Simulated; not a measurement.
Consider the formal hydrolysis of a B–O bond: `CBOCC` + H₂O → `CBO` + ethanol.

Computed with an electronic-structure code on PBE0-D4/def2-TZVP structures; ΔE is electronic, products minus reactants. CCSD(T)/CBS adds triple-zeta CCSD(T) − MP2 to the extrapolated MP2 energy (def2 sets, frozen cores). This one scheme is used for every species. DFT in def2-TZVPP. HSE06 is defined as in plane-wave codes. Each species was taken in one conformer, which may not be the lowest.

`CBOCC`:

Cartesian coordinates in Å:
```
C -1.893 -1.100 -1.288
B -0.452 -0.617 -0.932
O -0.286 0.455 -0.133
C 0.998 0.930 0.240
C 1.216 0.745 1.722
H -2.028 -2.143 -0.982
H -2.035 -1.095 -2.375
H -2.678 -0.495 -0.830
H 0.532 -1.177 -1.355
H 1.767 0.407 -0.338
H 1.038 1.991 -0.024
H 2.181 1.165 2.017
H 0.432 1.248 2.292
H 1.207 -0.315 1.985
```

H₂O:

Z-matrix (Å, degrees):
```
O
H 1 0.960
H 1 0.960 2 105.1
```

`CBO`:

Z-matrix (Å, degrees):
```
C
B 1 1.559
H 1 1.096 2 110.2
H 1 1.092 2 113.4 3 122.1
H 1 1.096 2 110.2 3 -115.8
O 2 1.357 1 119.4 3 -122.1
H 2 1.207 1 121.8 3 57.8
H 6 0.960 2 113.1 1 180.0
```

`CCO`:

Z-matrix (Å, degrees):
```
C
C 1 1.513
H 1 1.092 2 110.6
H 1 1.093 2 110.8 3 120.4
H 1 1.095 2 111.1 3 -120.1
O 2 1.413 1 112.9 3 56.8
H 2 1.099 1 110.2 3 -178.8
H 2 1.093 1 110.3 3 -60.9
H 6 0.961 2 108.2 1 58.8
```

| level | ΔE (kJ/mol) |
| --- | --- |
| HSE06-D4 | 5.9 |
| MP2/def2-SVP | 0.6 |

(1) What does CCSD(T)/CBS give? (Estimate.)

Largest T1 diagnostic among the species: 0.012.

Answers

(1) The program gave: +10.9 kJ/mol. The listed levels differ from it by -5.0, -10.3 kJ/mol.

At CCSD(T), def2-SVP lies −10.4 kJ/mol from the extrapolated value and def2-TZVPP −2.5 kJ/mol. Leaving LDA and LC-ωPBE aside and taking each functional with its dispersion term where it has one, the values, not all of them listed here, spread over 2.6 kJ/mol, from B97M-V to BLYP-D4. LDA lies +4.3 kJ/mol from PBE without D4.

CCSD(T)/CBS has its own doubt, a few kJ/mol and more with outer-core shells, so smaller differences from it don't rank the levels.

Wall-clock times of runs on species here (3 to 14 atoms): BLYP-D4/def2-TZVPP single point (4 runs), 0.2 to 3.7 s each; PBE0-D4/def2-TZVPP single point (4 runs), 0.2 to 4.7 s each; HSE06-D4/def2-TZVPP single point (2 runs), 1.4 to 5.5 s each; B97M-V/def2-TZVPP single point (4 runs), 0.55 to 16 s each; CCSD(T)/def2-TZVPP single point (4 runs), 0.3 s to 6.3 min each; PBE0-D4/def2-TZVP vibrational analysis (4 runs), 0.8 s to 5 min each. They ran on 2 to 4 threads (processor not recorded). The program was a development build.
